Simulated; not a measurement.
Input (PBE/def2-TZVPD):

Input:
```yaml
crystal:
  periodic: [false, false, false]
  atoms:
    - {symbol: Se, position_ang: [-0.90749070, -0.00375848, 0.70316520]}
    - {symbol: Se, position_ang: [0.90749070, 0.00375848, -0.70316520]}
    - {symbol: H, position_ang: [-1.85026188, -0.03139265, -0.43895857]}
    - {symbol: H, position_ang: [1.85026188, 0.03139265, 0.43895857]}
basis:
  gaussian:
    orbitals: def2-TZVPD
hamiltonian:
  xc: {name: PBE}
total_charge: 1
magnetization: {spin_polarized: true, initial_magnetization: 1}
output: {forces: true}
```

Output:

```
Functional definition: PBE
integrals: 0.06 GiB planned
948 factors; their error is unknown
mean field: 0.51 GiB planned
mean field evaluation 1: about -130702.9898 eV, gradient 1.4e1 eV
mean field evaluation 2: about -130703.1253 eV, gradient 1.4e1 eV
mean field evaluation 4: about -130704.2165 eV, gradient 3.6e-1 eV
mean field evaluation 8: about -130704.1948 eV, gradient 5.5e-2 eV
mean field evaluation 16: about -130704.1948 eV, gradient 4.8e-5 eV
mean field -130704.19480213 eV, -4803.2905644930 hartree, gradient 4.8e-5 eV, S^2 0.752174; 0 other end points of the search recorded, 0 dependent functions left out
the calculation of the forces begins
reference -130704.19483402 eV, -4803.2905656649 hartree; 35, 34 occupied and 97, 98 virtual orbitals, 948 factors
Total energy: -130704.19483402 eV, -4803.2905656649 hartree
Atom 0 at    -0.907491    -0.003758     0.703165 Å, force     0.090858     0.004711     0.271692 eV/Å
Atom 1 at     0.907491     0.003758    -0.703165 Å, force    -0.090858    -0.004711    -0.271692 eV/Å
Atom 2 at    -1.850262    -0.031393    -0.438959 Å, force    -0.123398    -0.004220    -0.197060 eV/Å
Atom 3 at     1.850262     0.031393     0.438959 Å, force     0.123398     0.004220     0.197060 eV/Å
Dipole moment:     0.000000     0.000000     0.000000 e Å
```
